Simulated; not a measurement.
Values are calculated unless marked as measured or tabulated.
Species: I3+. Configuration: [Kr] 4d10 5s2 5p2.

Code: a radial shooting solver on a logarithmic mesh with Libxc functionals. Model: Dirac Kohn-Sham, B86b exchange with PBE correlation, spin-unpolarised, spherical densities, point nucleus; open shells are shared between the two j in proportion to 2j + 1.

Energy parts (eV):
total: -193679.006
kinetic: 205305.691
electron-nucleus: -469094.136
Hartree: 75045.041
exchange-correlation: -4935.601

Orbitals (lengths in bohr, moments of r in powers of bohr; r(max) is where P^2 peaks):
| orbital | occ. | eigenvalue (eV) | r(max) |
|---|---|---|---|
| 1s1/2 | 2 | -32997.58 | 0.01753 |
| 2s1/2 | 2 | -5124.042 | 0.09924 |
| 2p1/2 | 2 | -4809.429 | 0.07613 |
| 2p3/2 | 4 | -4510.614 | 0.08092 |
| 3s1/2 | 2 | -1060.259 | 0.2858 |
| 3p1/2 | 2 | -930.2160 | 0.2722 |
| 3p3/2 | 4 | -873.9792 | 0.2829 |
| 3d3/2 | 4 | -644.9632 | 0.2300 |
| 3d5/2 | 6 | -633.1390 | 0.2330 |
| 4s1/2 | 2 | -212.7702 | 0.6807 |
| 4p1/2 | 2 | -167.3752 | 0.6986 |
| 4p3/2 | 4 | -156.4115 | 0.7228 |
| 4d3/2 | 4 | -83.3856 | 0.7726 |
| 4d5/2 | 6 | -81.6575 | 0.7811 |
| 5s1/2 | 2 | -46.4748 | 1.652 |
| 5p1/2 | 0.666667 | -35.3196 | 1.841 |
| 5p3/2 | 1.33333 | -33.8703 | 1.906 |

The highest occupied level is 5p3/2 at -33.870 eV. Summed over all electrons, <r^2> = 34.83 bohr^2, which gives a Langevin (diamagnetic) susceptibility term of -27.6 x 10^-6 cm^3/mol. For comparison, the ionisation energy in NIST's Atomic Spectra Database is 40.36 eV (measured). In exact Kohn-Sham theory the highest level is minus the ionisation energy, but local and semilocal functionals leave it too shallow, through self-interaction and a potential that decays too fast; potentials with the right tail come closer. The density falls to 0.001 e/bohr^3 at r = 3.65 bohr.

Beside tabulated values, note that spin-unpolarised runs miss the spin-polarisation part of the exchange energy of open shells.

Timing: the run behind this took 0.15 s of wall time on one thread (processor not recorded).
